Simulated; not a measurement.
C2H9BOSi can be A, `B[SiH](C)OC`, or B, `B[SiH](C)CO`.

Program: an electronic-structure code. Geometries: PBE0-D4/def2-TZVP. ΔE: electronic, gas phase. CCSD(T)/CBS is the MP2 limit (def2-TZVPP, def2-QZVPP) plus CCSD(T) − MP2 in def2-TZVPP, frozen cores. Functionals use def2-TZVPP. B3LYP here is the variant with VWN-RPA as its local correlation; programs differ in this. Each species was taken in one conformer, which may not be the lowest.

(1) Which is lower in electronic energy at CCSD(T)/CBS, and by how much? (Best estimate.)

(2) Give E(B) − E(A) in kJ/mol with B3LYP, HF/def2-TZVPP, ωB97M-V, MP2/def2-TZVPP, B2PLYP, BLYP-D4, PBE-D4. (An estimate is asked.)

(3) Does the order hold for the free energy at 298.15 K (harmonic terms from PBE0-D4)? (Estimate.)

Largest T1 diagnostic: 0.011.

Answers

(1) The calculation gave: A, by 109.0 kJ/mol.

(2) The calculation gave: B3LYP 112.5, HF/def2-TZVPP 130.3, ωB97M-V 107.6, MP2/def2-TZVPP 112.0, B2PLYP 113.7, BLYP-D4 106.8, PBE-D4 95.0. None reverses the order clearly.

(3) The calculation gave: Yes: G(B) − G(A) = +109.2 kJ/mol, for one conformer each.

From PBE to PBE0 (25 % exact exchange), in def2-TZVPP and without D4, E(B) − E(A) moves by +5.7 kJ/mol. At CCSD(T), def2-SVP lies −6.3 kJ/mol from the extrapolated value and def2-TZVPP +0.3 kJ/mol.

Wall times of runs on species here (14 atoms): BLYP-D4/def2-TZVPP single point (2 runs), 2 to 2.6 s each; CCSD(T)/def2-SVP single point (2 runs), 5.5 to 8 s each; MP2/def2-QZVPP single point (2 runs), 21 to 30 s each; CCSD(T)/def2-TZVPP single point (2 runs), 2.8 to 4.4 min each. They ran on 4 threads of AMD EPYC 9B14 or Arm Neoverse V2. The hosts were shared with other jobs. The program was a development build.
